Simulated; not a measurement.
The numbers below are computed, except where a source is named.
Polarisability of neutral francium, [Rn] 7s1, at imaginary frequency. Code: a radial shooting solver on a logarithmic mesh with Libxc functionals. Model: scalar-relativistic Kohn-Sham, LB94 model potential, spin-polarised, spherical densities, finite nucleus; open shells are filled with parallel spins first (spin-orbit coupling, left out, can overturn this in heavy ions); Fermi nuclear charge, rms radius 5.6951 fm. Response by self-consistent Sternheimer equations with the Hartree and adiabatic LDA kernel, the relativistic mass of each level held fixed and spin-orbit coupling left out.

w (hartree)  alpha1(iw) (bohr^3)  alpha2(iw) (bohr^5)
0.00266                    189.8                 5770
0.0143                     184.7                 5574
0.0360                     161.0                 4715
0.0697                     116.1                 3252
0.118                      72.54                 1954
0.186                      44.75                 1119
0.280                      29.22                635.8
0.413                      19.92                363.7
0.605                      13.46                207.8
0.892                      8.611                115.2
1.35                       5.098                59.63
2.12                       2.768                27.60
3.59                       1.320                10.80
6.94                      0.4847                3.212
17.5                      0.1107               0.5491

Static values: alpha1 = 190.0 bohr^3 (28.16 angstrom^3; uncoupled 237.7), alpha2 = 5777 bohr^5, alpha3 = 139200 bohr^7. C6 = 2651, C8 = 368000, triple-dipole C9 = 345600 atomic units. One-pole (London) frequency 4 C6 / (3 alpha1^2) = 0.098 hartree, against 0.180 for minus the highest occupied eigenvalue. Recommended static value: 317.8 bohr^3 (Schwerdtfeger and Nagle, 2023 table).

Timing: the run behind this needed 4 s of wall time on one thread (processor not recorded).
